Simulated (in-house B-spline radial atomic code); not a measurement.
Radial electron density of the mendelevium ion Md⁴⁺, [Rn] 5f11. Level of theory: scalar-relativistic (X2C) B3LYP, spin-polarised, spherical fractional occupations, exact exchange averaged over the configuration, Fermi nucleus of rms radius 5.89206 fm; calculated with a B-spline radial code for spherical atoms.

One-electron X2C: radii and densities carry no picture-change correction, so inner-shell <1/r> comes out high (for 1s by about 2 % at Z = 33, 5 % at 54, 10 % at 75, 30 % at 118) and <r> low.

Columns: r (bohr), 4πr²n(r) (electrons per bohr), bar.

```
0.000198    11.67 ###
0.000246    15.05 ###
0.000305    19.15 ####
0.000379    24.23 #####
0.000471    30.43 #######
0.000585    37.92 ########
0.000726    46.87 ##########
0.000901    57.45 ############
 0.00112    69.87 ###############
 0.00139    83.89 ##################
 0.00173    99.57 #####################
 0.00214    115.7 #########################
 0.00266    132.2 ############################
  0.0033    147.1 ################################
  0.0041      159 ##################################
 0.00509    165.6 ####################################
 0.00632    165.5 ####################################
 0.00785    158.4 ##################################
 0.00975    146.3 ###############################
  0.0121    134.5 #############################
   0.015    130.2 ############################
  0.0187    140.2 ##############################
  0.0232    164.2 ###################################
  0.0288    191.8 #########################################
  0.0357      205 ############################################
  0.0444    192.9 #########################################
  0.0551    168.1 ####################################
  0.0684    161.1 ###################################
   0.085    183.4 #######################################
   0.105    200.1 ###########################################
   0.131    174.4 #####################################
   0.163    134.2 #############################
   0.202    133.8 #############################
   0.251    150.1 ################################
   0.311    124.8 ###########################
   0.387    75.33 ################
    0.48    54.44 ############
   0.596    53.25 ###########
    0.74    44.11 #########
   0.919    30.11 ######
    1.14     20.1 ####
    1.42    12.45 ###
    1.76    6.123 #
    2.19    2.049 
    2.71   0.4518 
    3.37  0.05529 
    4.18 0.003451 
    5.19 9.211e-05
```

On this grid the curve has 4 maxima, near 0.00509, 0.0357, 0.105, 0.251 bohr.

The 6p down radial function P(r) = rR(r), positive near the nucleus:

```csv
r (bohr),P
0.000305,0.001189
0.000471,0.002064
0.000726,0.003594
0.00112,0.006341
0.00173,0.01134
0.00266,0.02029
0.0041,0.03625
0.00632,0.06335
0.00975,0.1053
0.015,0.1582
0.0232,0.196
0.0357,0.1535
0.0551,-0.03151
0.085,-0.2449
0.131,-0.1188
0.202,0.3103
0.311,0.1235
0.48,-0.5046
0.74,-0.004
1.14,0.9003
1.76,0.7816
2.71,0.2357
4.18,0.02016
```

Timing: the run behind this took 0.5 s of wall time on one thread (processor not recorded).
